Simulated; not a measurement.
Kinetic energies: the exact non-interacting value of the Kohn-Sham orbitals and orbital-free approximations, as 100 (|E| - |E exact|)/|E exact|, negative where the magnitude is too small. Species: Lr3+ [Rn] 5f14; Pb9+ [Xe] 4f14 5d5. Method: non-relativistic Kohn-Sham, r2SCAN, spin-polarised, spherical densities, point nucleus; meta-GGA in the generalised Kohn-Sham scheme; computed with a radial shooting solver on a logarithmic mesh with Libxc functionals. Every spin shell is full or empty, so the densities are truly spherical. Functionals are evaluated on that one density, not self-consistently.

functional          Lr3+     Pb9+
exact (hartree)  33556.2  19501.6
Thomas-Fermi       -4.24    -4.58
von Weizsacker    -67.48   -64.81
TF + vW           +28.28   +30.61
TF + vW/9          -0.62    -0.67
TF + vW/5          +2.27    +2.46
LC94               +0.05    +0.03
revAPBEK           +0.18    +0.19
Perdew 92          -0.62    -0.66
Pearson            -0.75    -0.83
LKT               +14.49   +15.82
PG1               +11.27   +12.34
DePristo-Kress     -0.19    -0.19
Ernzerhof          -0.44    -0.46

Time and hardware: of two timed runs behind this, the shorter took 0.35 s of wall time and the longer 0.48 s, on one thread (processor not recorded).
